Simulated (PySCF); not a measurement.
Spectra and structures to be paired. Level of theory: TDDFT B3LYP/def2-SVPD, vertical, gas phase, core orbitals frozen in the response in PySCF 2.14.0, density-fitted response routines. Geometries: GFN2-xTB; one conformer of each isolated species. Triplets are in the Tamm–Dancoff approximation. Ions are computed without counter-ions or solvent.

A. `C=CC(=O)[SiH](F)F`
B. `CC=P1(CC)CC1`
C. `Cc1ccccc1[CH+]F`
D. `CN1N=CC(C#N)=N1`
E. `C=CCP(C)CC`

Lowest singlet levels (six at most, fewer where fewer were computed) with oscillator strengths:

1. 228 nm (f 0.004); 203 nm (f 0.047); 200 nm (f 0.068); 195 nm (f 0.051); 183 nm (f 0.106); 181 nm (f 0.373); T1 4.41 eV
2. 429 nm (f 0.039); 271 nm (f 0.293); 261 nm (f 0.000); 253 nm (f 0.001); 219 nm (f 0.012); 212 nm (f 0.000); T1 2.01 eV
3. 410 nm (f 0.001); 218 nm (f 0.032); 217 nm (f 0.214); 191 nm (f 0.000); 186 nm (f 0.024); 171 nm (f 0.003); T1 2.45 eV
4. 312 nm (f 0.071); 309 nm (f 0.019); 250 nm (f 0.014); 247 nm (f 0.054); 241 nm (f 0.012); 234 nm (f 0.020); T1 3.09 eV
5. 207 nm (f 0.254); 207 nm (f 0.010); 190 nm (f 0.050); 189 nm (f 0.001); 183 nm (f 0.001); 179 nm (f 0.004); T1 4.43 eV

**Question.** Which spectrum belongs to which structure?

**Answer.** 1 = E, 2 = C, 3 = A, 4 = B, 5 = D.
- A: S1 at 3.03 eV, HOMO→LUMO (99%); Löwdin shares by element: HOMO oxygen 55%, carbon 26% or more, silicon 9%; LUMO carbon 58%, oxygen 28%; HOMO -7.44 and LUMO -2.82 eV.
- B: S1 at 3.97 eV, HOMO→LUMO (77%), HOMO→LUMO+1 (21%); Löwdin shares by element: HOMO carbon 67% or more, phosphorus 16% (atoms not listed hold the other 18%); LUMO carbon 43% or more, phosphorus 12% (atoms not listed hold the other 45%); HOMO -4.79 and LUMO -0.11 eV.
- C: S1 at 2.89 eV, HOMO→LUMO (99%); Löwdin shares by element: HOMO carbon 75% or more (atoms not listed hold the other 25%); LUMO carbon 67% or more (atoms not listed hold the other 33%); HOMO -12.25 and LUMO -8.75 eV; point group Cs, 2 of its 6 listed states under f = 0.0005.
- D: S1 at 6.00 eV, HOMO→LUMO (85%); Löwdin shares by element: HOMO nitrogen 36% or more, carbon 35% or more (atoms not listed hold the other 29%); LUMO nitrogen 60% or more, carbon 14% or more (atoms not listed hold the other 26%); HOMO -8.01 and LUMO -1.57 eV.
- E: S1 at 5.43 eV, HOMO→LUMO (99%); Löwdin shares by element: HOMO phosphorus 58%, carbon 29% or more; LUMO carbon 70% or more, hydrogen 6% or more (atoms not listed hold the other 24%); HOMO -6.33 and LUMO -0.05 eV.
A and C have S1 within 0.14 eV of each other; their strongest listed levels stand at 5.72 eV (f 0.214) and 4.58 eV (f 0.293).

Timing: 5 timed runs behind this (TDDFT B3LYP/def2-SVPD; inputs of 11 to 20 atoms) took 28 to 63 s of wall time each (median 62 s), on one thread of various Arm Neoverse and Intel Xeon processors (where recorded). Some hosts were shared, so the times are rough.
